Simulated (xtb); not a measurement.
xtb input (GFN2-xTB):

```bash
xtb mol.xyz --gfn 2 --sp --chrg -1 --uhf 1
```
mol.xyz:
```
3

Ge    -0.00564895     0.00110658     0.44929983
F      0.70485134     1.19282022    -0.79296222
F     -0.68476618    -1.19675475    -0.80454829
```

End of the output:

```
         :::::::::::::::::::::::::::::::::::::::::::::::::::::
         ::                     SUMMARY                     ::
         :::::::::::::::::::::::::::::::::::::::::::::::::::::
         :: total energy             -11.668530001121 Eh    ::
         :: gradient norm              0.061665501230 Eh/a0 ::
         :: HOMO-LUMO gap              2.636846448971 eV    ::
         ::.................................................::
         :: SCC energy               -11.670491154471 Eh    ::
         :: -> isotropic ES            0.203390217729 Eh    ::
         :: -> anisotropic ES         -0.005791446441 Eh    ::
         :: -> anisotropic XC         -0.000641919684 Eh    ::
         :: -> dispersion             -0.001079524785 Eh    ::
         :: repulsion energy           0.001961153350 Eh    ::
         :: add. restraining           0.000000000000 Eh    ::
         :: total charge              -1.000000000000 e     ::
         :::::::::::::::::::::::::::::::::::::::::::::::::::::

           -------------------------------------------------
          |                Property Printout                |
           -------------------------------------------------

    * Orbital Energies and Occupations

         #    Occupation            Energy/Eh            Energy/eV
      -------------------------------------------------------------
         1        2.0000           -0.4869419             -13.2504
         2        2.0000           -0.4850660             -13.1993
         3        2.0000           -0.2780520              -7.5662
         4        2.0000           -0.2085510              -5.6750
         5        2.0000           -0.2014618              -5.4821
         6        2.0000           -0.2009656              -5.4686
         7        2.0000           -0.1962488              -5.3402
         8        2.0000           -0.1903340              -5.1793
         9        2.0000           -0.1548744              -4.2143
        10        1.0000            0.0416374               1.1330 (HOMO)
        11                          0.1385397               3.7699 (LUMO)
        12                          0.1685084               4.5853
        13                          0.3388103               9.2195
        14                          0.3469927               9.4422
Note: The following floating-point exceptions are signalling: IEEE_DENORMAL
normal termination of xtb
        15                          0.4056561              11.0385
        16                          0.5623579              15.3025
        17                          0.9927714              27.0147
      -------------------------------------------------------------
                  HL-Gap            0.0969023 Eh            2.6368 eV
             Fermi-level            0.0167350 Eh            0.4554 eV

     #   Z          covCN         q      C6AA      α(0)
     1  32 Ge       1.408     0.056   269.052    34.621
     2   9 F        0.704    -0.528    15.259     4.612
     3   9 F        0.704    -0.528    15.259     4.612

 Mol. C6AA /au·bohr⁶  :        552.567796
 Mol. C8AA /au·bohr⁸  :      34656.945019
 Mol. α(0) /au        :         43.846311

Wiberg/Mayer (AO) data.
largest (>0.10) Wiberg bond orders for each atom

 ---------------------------------------------------------------------------
     #   Z sym  total        # sym  WBO       # sym  WBO       # sym  WBO
 ---------------------------------------------------------------------------
     1  32 Ge   1.668 --     2 F    0.834     3 F    0.834
     2   9 F    0.846 --     1 Ge   0.834
     3   9 F    0.846 --     1 Ge   0.834
 ---------------------------------------------------------------------------

Topologies differ in total number of bonds
Writing topology from bond orders to xtbtopo.mol

molecular dipole:
                 x           y           z       tot (Debye)
 q only:       -0.021       0.004       1.642
   full:       -0.016       0.003       1.256       3.192
molecular quadrupole (traceless):
                xx          xy          yy          xz          yz          zz
 q only:        2.054      -4.696      -3.290       0.022      -0.048       1.236
  q+dip:        2.667      -5.051      -3.081       0.041      -0.055       0.414
   full:        2.117      -4.264      -2.735       0.029      -0.045       0.619

           -------------------------------------------------
          | TOTAL ENERGY              -11.668530001121 Eh   |
          | GRADIENT NORM               0.061665501230 Eh/α |
          | HOMO-LUMO GAP               2.636846448971 eV   |
           -------------------------------------------------

------------------------------------------------------------------------
------------------------------------------------------------------------
 total:
 SCF:
```
